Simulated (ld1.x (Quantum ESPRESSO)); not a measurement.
**U, TM: configuration errors across variants**

- Element: uranium
- Generator: ld1.x (Quantum ESPRESSO) 7.5
- Type: norm-conserving Troullier–Martins (Kleinman–Bylander form)
- Functional: LDA (PZ)
- Relativity: fully relativistic
- Frozen core: [Rn]
- Valence charge: 6
- Reference configuration: 5f4 6d0 7s2 7p0
- Partial waves: 7s (bound): rc 2.90 bohr; 7p (bound, empty): rc 3.25 bohr; 6d (bound, empty): rc 3.90 bohr; 5f (bound): rc 1.05 bohr
- Local potential: all-electron potential smoothed inside 1.90 bohr (lloc = -1)
- Core correction: Bessel-smoothed model core inside 0.95 bohr

Open shells are filled in proportion to 2j + 1 (rel_dist='average').

All-electron excitation energies from the reference (eV): (1) 5f3 6d1 7s0 7p0 19.220; (2) 5f3 6d1 7s0 7p2 6.583; (3) 5f3 6d1.5 7s1.5 7p0 0.919; (4) 5f4 6d1 7s0 7p0 8.358.

Tests that are not counted but printed errors over 1 eV. “base”: 5f3 6d1 7s2 7p0 (solver errors, printed error -198 eV); 5f3 6d1 7s1 7p0 (solver errors, printed error -190 eV); 1 more. “wave 5f (bound): rc 1.05 bohr becomes 5f (bound): rc 1.04 bohr”: 5f3 6d1 7s2 7p0 (solver errors, printed error -199 eV); 5f3 6d1.5 7s1.5 7p0 (solver errors, printed error -197 eV); 2 more. “wave 5f (bound): rc 1.05 bohr becomes 5f (bound): rc 1.40 bohr”: 5f3 6d1 7s2 7p0 (solver errors, printed error -199 eV); 5f3 6d0 7s2 7p0 (solver errors, printed error -12.6 eV); 1 more. “wave 5f (bound): rc 1.05 bohr becomes 5f (bound): rc 1.56 bohr”: 5f3 6d1 7s2 7p0 (solver errors, printed error -198 eV); 5f3 6d1.5 7s1.5 7p0 (solver errors, printed error -196 eV); 2 more.

2 further variants failed, have other tests or too few solved ones, and are left out.

A true bound ghost makes a file unfit for plane-wave use even where its test errors are small: the radial tests pick states by their node count and pass the ghost by. Where a test does run into it, the solver fails or the error is huge.

Errors AE − PS in meV (a dash: test not solved or not reliable):

```tsv
change	(1)	(2)	(3)	(4)	bound ghosts
base	-340	-213	-193	-18	s, p1/2, p3/2
wave 5f (bound): rc 1.05 bohr becomes 5f (bound): rc 1.04 bohr	-339	-212	–	-18	s, p1/2, p3/2
wave 5f (bound): rc 1.05 bohr becomes 5f (bound): rc 1.40 bohr	-343	-215	-194	-18	s, p1/2, p3/2
wave 5f (bound): rc 1.05 bohr becomes 5f (bound): rc 1.56 bohr	-340	-212	–	-18	s, p1/2, p3/2
```

(1) Give the same row for: wave 5f (bound): rc 1.05 bohr becomes 5f (bound): rc 1.22 bohr.

## Answers

(1) -343, -215, –, -18; bound ghosts: s, p1/2, p3/2. Not counted: 5f3 6d1.5 7s1.5 7p0 (solver errors, printed error -172 eV); 5f3 6d1 7s2 7p0 (solver errors, printed error -171 eV); 2 more.

Timing: 5 timed runs behind this needed 4.3 to 5.1 s of wall time each (median 4.7 s), on one thread (processor not recorded).
